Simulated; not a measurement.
Mt, configuration [Rn] 5f14 6d6 7s2 7p1 (a chosen configuration; the ground configuration is not known). All-electron calculation, scalar-relativistic Kohn-Sham, r2SCAN, spin-polarised, spherical densities, finite nucleus; open shells are filled with parallel spins first (spin-orbit coupling, left out, can overturn this in heavy ions); meta-GGA in the generalised Kohn-Sham scheme; Fermi nuclear charge, rms radius 6.02 fm (estimated from 0.836 A^(1/3) + 0.57 fm). Program: a radial shooting solver on a logarithmic mesh with Libxc functionals.

Local quantities along the radius. ELF = 1/(1 + alpha^2) is the electron localisation function; alpha = (tau - tau_W)/tau_unif compares the Pauli kinetic energy density with that of the uniform gas (summed over spins); r v_xc is r times the local exchange-correlation potential of spin up (hartree bohr, multiplicative part alone); s = |grad rho|/(2 (3 pi^2)^(1/3) rho^(4/3)) is the reduced gradient. tau is taken from the large components.

r (bohr),ELF,alpha,r v_xc,s
0.001236,1.000,0.02190,-0.2596,0.8850
0.001715,0.999,0.03029,-0.3095,0.7989
0.002362,0.998,0.04460,-0.3666,0.7478
0.003279,0.995,0.07286,-0.4329,0.7275
0.004552,0.982,0.1342,-0.5071,0.7383
0.006319,0.926,0.2827,-0.5892,0.7719
0.008772,0.703,0.6497,-0.6042,0.7854
0.01218,0.385,1.263,-0.5511,0.6564
0.0169,0.376,1.287,-0.6871,0.3815
0.02347,0.641,0.7485,-0.9090,0.2870
0.03257,0.751,0.5753,-1.054,0.3874
0.04486,0.535,0.9330,-1.040,0.4800
0.06227,0.360,1.333,-1.001,0.2779
0.08645,0.652,0.7302,-1.461,0.2258
0.12,0.581,0.8496,-1.465,0.4120
0.1666,0.354,1.350,-1.348,0.2246
0.2313,0.694,0.6636,-1.881,0.2524
0.321,0.467,1.069,-1.529,0.5245
0.4457,0.421,1.173,-1.579,0.2135
0.6186,0.634,0.7601,-1.813,0.3524
0.852,0.462,1.078,-1.562,0.4863
1.183,0.510,0.9808,-1.506,0.5442
1.642,0.473,1.056,-1.402,0.6936
2.279,0.437,1.135,-1.217,0.8232
3.164,0.419,1.176,-0.9796,1.180
4.392,0.258,1.695,-0.6931,1.877
6.097,0.138,2.502,-0.4414,3.117
8.464,0.035,5.267,-0.2574,6.727
11.75,0.002,24.43,-0.1191,20.52

On this mesh the ELF has minima near r = 0.014, 0.062, 0.17, 0.38, 0.85 bohr, which separate the shells, and maxima near 0.033 (0.75), 0.10 (0.69), 0.23 (0.69), 0.62 (0.63), 1.4 (0.51), 2.7 (0.45).

Timing: the calculation behind this took 0.35 s of wall time on one thread (processor not recorded).
